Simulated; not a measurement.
Kinetic energies: the exact non-interacting value of the Kohn-Sham orbitals and orbital-free approximations, as 100 (|E| - |E exact|)/|E exact|, negative where the magnitude is too small. Species: Sc6+ [Ne] 3s2 3p3; H 1s1; Br2+ [Ar] 3d10 4s2 4p3. Calculated with a radial shooting solver on a logarithmic mesh with Libxc functionals: non-relativistic Kohn-Sham, exchange-only LDA, spin-polarised, spherical densities, point nucleus. Every spin shell is full or empty, so the densities are truly spherical. Functionals are evaluated on that one density, not self-consistently.

| functional | Sc6+ | H | Br2+ |
|---|---|---|---|
| exact (hartree) | 745.536 | 0.457079 | 2566.33 |
| Thomas-Fermi | -6.96 | -9.18 | -5.95 |
| von Weizsacker | -43.01 | 0.00 | -53.20 |
| TF + vW | +50.03 | +90.82 | +40.84 |
| TF + vW/9 | -0.63 | +1.93 | -0.75 |
| TF + vW/5 | +4.44 | +10.82 | +3.41 |
| LC94 | +0.09 | +1.50 | +0.01 |
| APBEK | +0.20 | +1.38 | +0.08 |
| revAPBEK | +0.52 | +2.27 | +0.30 |
| Perdew 92 | -0.62 | +1.95 | -0.74 |
| Thakkar | -0.20 | +1.74 | -0.50 |
| Pearson | -1.44 | -3.04 | -1.11 |
| LKT | +28.23 | +61.45 | +22.01 |
| PG1 | +22.73 | +53.99 | +17.39 |
| DePristo-Kress | +0.01 | +1.91 | -0.10 |
| Ernzerhof | -0.07 | +5.58 | -0.41 |

Timing: 3 timed runs behind this took 0.07 to 0.2 s of wall time each, on one thread (processor not recorded).
